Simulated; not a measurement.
All-electron atom: Ir4+ in [Kr] 4d10 4f14 5s1.5 5p6 5d5 6s0.5 (fractional occupations, a model configuration).

Method: scalar-relativistic Kohn-Sham, MS2 meta-GGA, spin-polarised, spherical densities, finite nucleus; open shells are filled with parallel spins first (spin-orbit coupling, left out, can overturn this in heavy ions); meta-GGA in the generalised Kohn-Sham scheme; Fermi nuclear charge, rms radius 5.4032 fm; computed with a radial shooting solver on a logarithmic mesh with Libxc functionals.

Energy parts (eV):
| part | energy |
|---|---|
| total | -484858.29 |
| kinetic | 538860.75 |
| electron-nucleus | -1199294.55 |
| Hartree | 184920.06 |
| exchange-correlation | -9344.55 |

Orbitals (lengths in bohr, moments of r in powers of bohr; r(max) is where P^2 peaks):
| orbital | occ. | eigenvalue (eV) | r(max) | <1/r> | <r> |
|---|---|---|---|---|---|
| 1s up | 1 | -76206.70 | 0.01082 | 92.18 | 0.01744 |
| 1s down | 1 | -76206.60 | 0.01082 | 92.18 | 0.01744 |
| 2s up | 1 | -13384.08 | 0.06225 | 21.60 | 0.07357 |
| 2s down | 1 | -13383.69 | 0.06225 | 21.60 | 0.07357 |
| 2p up | 3 | -11629.93 | 0.05139 | 19.36 | 0.06624 |
| 2p down | 3 | -11629.56 | 0.05139 | 19.36 | 0.06624 |
| 3s up | 1 | -3175.299 | 0.1754 | 8.010 | 0.1903 |
| 3s down | 1 | -3175.224 | 0.1754 | 8.010 | 0.1903 |
| 3p up | 3 | -2660.704 | 0.1744 | 7.340 | 0.1912 |
| 3p down | 3 | -2660.557 | 0.1744 | 7.340 | 0.1912 |
| 3d up | 5 | -2095.044 | 0.1422 | 6.915 | 0.1733 |
| 3d down | 5 | -2094.698 | 0.1422 | 6.915 | 0.1733 |
| 4s up | 1 | -721.1711 | 0.3972 | 3.415 | 0.4230 |
| 4s down | 1 | -720.6320 | 0.3974 | 3.413 | 0.4231 |
| 4p up | 3 | -552.0336 | 0.4173 | 3.095 | 0.4501 |
| 4p down | 3 | -551.5472 | 0.4175 | 3.093 | 0.4501 |
| 4d up | 5 | -344.1859 | 0.4261 | 2.766 | 0.4782 |
| 4d down | 5 | -343.5826 | 0.4263 | 2.767 | 0.4778 |
| 5s up | 1 | -150.1486 | 0.8906 | 1.376 | 0.9741 |
| 5s down | 0.5 | -145.8904 | 0.8847 | 1.393 | 0.9652 |
| 4f up | 7 | -113.9897 | 0.3952 | 2.316 | 0.5347 |
| 4f down | 7 | -113.0406 | 0.3951 | 2.327 | 0.5306 |
| 5p up | 3 | -106.2377 | 0.9994 | 1.182 | 1.112 |
| 5p down | 3 | -101.2748 | 0.9906 | 1.195 | 1.103 |
| 5d up | 5 | -54.7366 | 1.233 | 0.8898 | 1.446 |
| 5d down | 0 | -49.5450 | 1.227 | 0.8875 | 1.456 |
| 6s up | 0.5 | -44.1707 | 2.055 | 0.5814 | 2.218 |
| 6s down | 0 | -40.4085 | 2.074 | 0.5685 | 2.254 |

The highest occupied level is 6s up at -44.171 eV. The configuration is held as typed, so some empty levels lie below it. The electron density at the nucleus is 1.947e+06 e/bohr^3 (large components only).

The run behind this needed 0.29 s (wall time) on one thread (processor not recorded).
